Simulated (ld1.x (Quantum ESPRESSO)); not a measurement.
Pseudopotential generation for americium (Am): ultrasoft, LDA (PZ), scalar-relativistic.

```json
{
 "Element": "americium (Am)",
 "Generator": "ld1.x (Quantum ESPRESSO) 7.5",
 "Type": "ultrasoft",
 "Functional": "LDA (PZ)",
 "Relativity": "scalar-relativistic",
 "Frozen core": "[Rn]",
 "Valence charge": "9",
 "Reference configuration": "5f7 6d0 7s2 7p0",
 "Partial waves": "7s (bound): rcut 3.15, rcutus 3.80 bohr; 7s channel at 0.8 Ry: rcut 3.15, rcutus 3.80 bohr; 7p (bound, empty): rcut 4.30, rcutus 4.70 bohr; 7p channel at 1.8 Ry: rcut 4.30, rcutus 4.70 bohr; 6d (bound, empty): rcut 2.30, rcutus 2.90 bohr; 6d channel at 1 Ry: rcut 2.30, rcutus 2.90 bohr; 5f (bound): rcut 1.00, rcutus 1.20 bohr; 5f channel at 0.35 Ry: rcut 1.00, rcutus 1.20 bohr",
 "Local potential": "all-electron potential smoothed inside 4.55 bohr (lloc = -1)",
 "Core correction": "Bessel-smoothed model core inside 0.80 bohr",
 "Augmentation charge": "PSQ, inside the norm-conserving radii"
}
```

Is a potential produced?

No. ld1.x (Quantum ESPRESSO) 7.5 stopped with "run_pseudo: Errors in PS-KS equation": the pseudo-atom solver did not find the valence states with the expected number of nodes, which is the usual sign of a ghost state. Before that it printed "Warning: n=1, l=0 expected 0 nodes, found 1".

Cost: the run behind this lasted 1.5 s of wall time on one thread (processor not recorded).
